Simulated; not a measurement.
The numbers below are computed, except where a source is named.
Q: No+, 101 electrons, occupied as [Rn] 5f13 7s1 7p1 (not the ground configuration). Level of theory: Dirac Kohn-Sham, PBE, spin-unpolarised, spherical densities, finite nucleus; open shells fill j = l - 1/2 first; Fermi nuclear charge, rms radius 5.9 fm (estimated from 0.836 A^(1/3) + 0.57 fm) (a radial shooting solver on a logarithmic mesh with Libxc functionals). Some entries of the table are withheld. Estimate them.

orbital  occ.  eigenvalue (hartree)  r(max) (bohr)  <1/r> (bohr^-1)
1s1/2       2             -5493.377       0.006636            149.4
2s1/2       2             -1069.052        0.04114            38.79
2p1/2       2             -1036.491        0.02831              (1)
2p3/2       4             -798.1366        0.03864              (2)
3s1/2       2             -278.6933         0.1170            13.91
3p1/2       2             -263.3507         0.1074            13.85
3p3/2       4             -206.9700         0.1276            10.34
3d3/2       4             -182.8595        0.09730            10.24
3d5/2       6             -172.2012         0.1025            9.622
4s1/2       2             -75.35577         0.2592            5.964
4p1/2       2                   (3)         0.2540            5.863
4p3/2       4                   (4)         0.2920            4.663
4d3/2       4             -41.31415            (5)            4.491
4d5/2       6             -38.60578            (6)            4.271
4f5/2       6             -23.61562         0.2400            4.038
4f7/2       8             -22.85434         0.2445            3.956
5s1/2       2             -17.80851         0.5250            2.717
5p1/2       2             -14.77697         0.5343            2.607
5p3/2       4             -10.70954         0.6093            2.144
5d3/2       4              -6.27615         0.6420              (7)
5d5/2       6              -5.67806         0.6651              (8)
6s1/2       2              -2.83251          1.095            1.132
6p1/2       2              -1.91016            (9)            1.009
6p3/2       4              -1.26890           (10)           0.8078
5f5/2       6              -0.78430         0.7739             (11)
5f7/2       7              -0.69423         0.7905             (12)
7s1/2       1              -0.44015          2.799           0.3933
7p1/2       1              -0.28286          3.406           0.3171
7p3/2       0              -0.22555          4.042           0.2680

A: 
(1) 2p1/2 <1/r> (bohr^-1): 38.91
(2) 2p3/2 <1/r> (bohr^-1): 25.71
(3) 4p1/2 eigenvalue (hartree): -68.13127
(4) 4p3/2 eigenvalue (hartree): -52.69030
(5) 4d3/2 r(max) (bohr): 0.2784
(6) 4d5/2 r(max) (bohr): 0.2888
(7) 5d3/2 <1/r> (bohr^-1): 1.926
(8) 5d5/2 <1/r> (bohr^-1): 1.836
(9) 6p1/2 r(max) (bohr): 1.180
(10) 6p3/2 r(max) (bohr): 1.398
(11) 5f5/2 <1/r> (bohr^-1): 1.333
(12) 5f7/2 <1/r> (bohr^-1): 1.291

The run behind this took 0.24 s of wall time on one thread (processor not recorded).
